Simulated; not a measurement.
Program: an electronic-structure code. Geometries: PBE0-D4/def2-TZVP. ΔE: electronic, gas phase. CCSD(T)/CBS adds triple-zeta CCSD(T) − MP2 to the extrapolated MP2 energy (def2 sets, frozen cores). This one scheme is used for every species. DFT in def2-TZVPP. One conformer a species, not always the lowest.

Reaction (formal exchange of groups at the Al–N bond): `[AlH2][NH]C#C[SiH3]` + SiH₄ → `[AlH2][SiH3]` + `NC#C[SiH3]`

CCSD(T)/CBS gives +109.7 kJ/mol.

Question: Another level gave +94.0 kJ/mol. Which?
A. revPBE-D4/def2-TZVPP
B. B2PLYP/def2-TZVPP
C. PBE-QIDH/def2-TZVPP
D. SCS-MP2/def2-TZVPP

Answer: A. revPBE-D4 94.0, B2PLYP 113.9, SCS-MP2/def2-TZVPP 121.4, PBE-QIDH 104.4 kJ/mol.

Largest T1 diagnostic among the species: 0.014.

From BLYP to BHLYP (50 % exact exchange), in def2-TZVPP and without D4, ΔE moves by +5.7 kJ/mol. Leaving LDA and LC-ωPBE aside and taking each functional with its dispersion term where it has one, the values, not all of them listed here, spread over 22.6 kJ/mol, from PBE-D4 to B2PLYP. LDA lies +3.5 kJ/mol from PBE without D4.

CCSD(T)/CBS has its own doubt, a few kJ/mol and more with outer-core shells, so smaller differences from it don't rank the levels.

Wall-clock times of runs on species here (5 to 11 atoms): revPBE-D4/def2-TZVPP single point (4 runs), 1 to 2.2 s each; PBE0-D4/def2-TZVP vibrational analysis (4 runs), 9 s to 2.5 min each. They ran on 2 to 4 threads of Arm Neoverse V1 (where recorded). Some hosts were shared, so the times are rough. The program was a development build.
